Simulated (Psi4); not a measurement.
Interaction energy of ClF ··· H2Se (SMILES FCl and [SeH2]). Monomers: optimised at B3LYP-D3(BJ) (def2-TZVP), held rigid. Orientation: a random orientation, not optimised. R is the distance of the centres of mass, along which the second monomer moves.

Geometry at R = 4.26 Å (first 2 atoms: monomer A):
```
5

F      0.8205     0.0000     0.0000
Cl    -0.8205     0.0000     0.0000
Se    -2.3640    -2.8138     2.3616
H     -3.1681    -2.1459     3.3957
H     -3.1216    -4.0625     2.5320
```

Calculation: SAPT0/jun-cc-pVDZ, frozen core run with Psi4.

Components in kcal/mol:

| R / Å | electrostatics | exchange | induction | dispersion | total |
|---|---|---|---|---|---|
| 3.67 | -2.71 | 5.76 | -0.52 | -1.26 | 1.27 |
| 3.89 | -1.47 | 2.87 | -0.26 | -0.85 | 0.29 |
| 4.05 | -0.97 | 1.73 | -0.16 | -0.64 | -0.04 |
| 4.26 | -0.58 | 0.88 | -0.08 | -0.45 | -0.24 |
| 4.45 | -0.38 | 0.48 | -0.05 | -0.33 | -0.29 |
| 4.62 | -0.28 | 0.28 | -0.03 | -0.26 | -0.29 |
| 4.96 | -0.17 | 0.09 | -0.01 | -0.16 | -0.25 |
| 5.24 | -0.12 | 0.04 | -0.01 | -0.11 | -0.20 |
| 5.79 | -0.08 | 0.01 | 0.00 | -0.06 | -0.13 |
| 6.46 | -0.05 | 0.00 | 0.00 | -0.03 | -0.08 |
| 7.48 | -0.03 | 0.00 | 0.00 | -0.01 | -0.04 |
| 8.74 | -0.02 | 0.00 | 0.00 | 0.00 | -0.02 |
